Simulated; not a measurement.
All-electron atom: neutral oganesson in [Rn] 5f14 6d10 7s1 7p6 6f1 (a chosen configuration; the ground configuration is not known). Method: Dirac Kohn-Sham, SOGGA, spin-unpolarised, spherical densities, finite nucleus; open shells are shared between the two j in proportion to 2j + 1; Fermi nuclear charge, rms radius 6.14 fm (estimated from 0.836 A^(1/3) + 0.57 fm); computed with a radial shooting solver on a logarithmic mesh with Libxc functionals.

Spin-orbit splittings of the eigenvalues, e(l+1/2) - e(l-1/2), with zeta = 2 splitting/(2l+1) and mean radii in bohr:

2p: occ. 6; splitting (eV) 14770; zeta (eV) 9844; <r> j=l-1/2 0.02738; <r> j=l+1/2 0.04195
3p: occ. 6; splitting (eV) 3604; zeta (eV) 2403; <r> j=l-1/2 0.08868; <r> j=l+1/2 0.1147
3d: occ. 10; splitting (eV) 569.6; zeta (eV) 227.8; <r> j=l-1/2 0.09741; <r> j=l+1/2 0.1042
4p: occ. 6; splitting (eV) 1045; zeta (eV) 696.9; <r> j=l-1/2 0.2025; <r> j=l+1/2 0.2492
4d: occ. 10; splitting (eV) 157.8; zeta (eV) 63.11; <r> j=l-1/2 0.2400; <r> j=l+1/2 0.2519
4f: occ. 14; splitting (eV) 47.22; zeta (eV) 13.49; <r> j=l-1/2 0.2306; <r> j=l+1/2 0.2361
5p: occ. 6; splitting (eV) 311.6; zeta (eV) 207.7; <r> j=l-1/2 0.4111; <r> j=l+1/2 0.4999
5d: occ. 10; splitting (eV) 42.15; zeta (eV) 16.86; <r> j=l-1/2 0.5221; <r> j=l+1/2 0.5468
5f: occ. 14; splitting (eV) 9.799; zeta (eV) 2.800; <r> j=l-1/2 0.6061; <r> j=l+1/2 0.6202
6p: occ. 6; splitting (eV) 74.59; zeta (eV) 49.73; <r> j=l-1/2 0.8447; <r> j=l+1/2 1.054
6d: occ. 10; splitting (eV) 7.068; zeta (eV) 2.827; <r> j=l-1/2 1.254; <r> j=l+1/2 1.332
6f: occ. 1; splitting (eV) 0.0006729; zeta (eV) 0.0001922; <r> j=l-1/2 17.07; <r> j=l+1/2 17.10
7p: occ. 6; splitting (eV) 10.46; zeta (eV) 6.972; <r> j=l-1/2 2.021; <r> j=l+1/2 2.702

The calculation behind this took 0.44 s on one thread (processor not recorded).
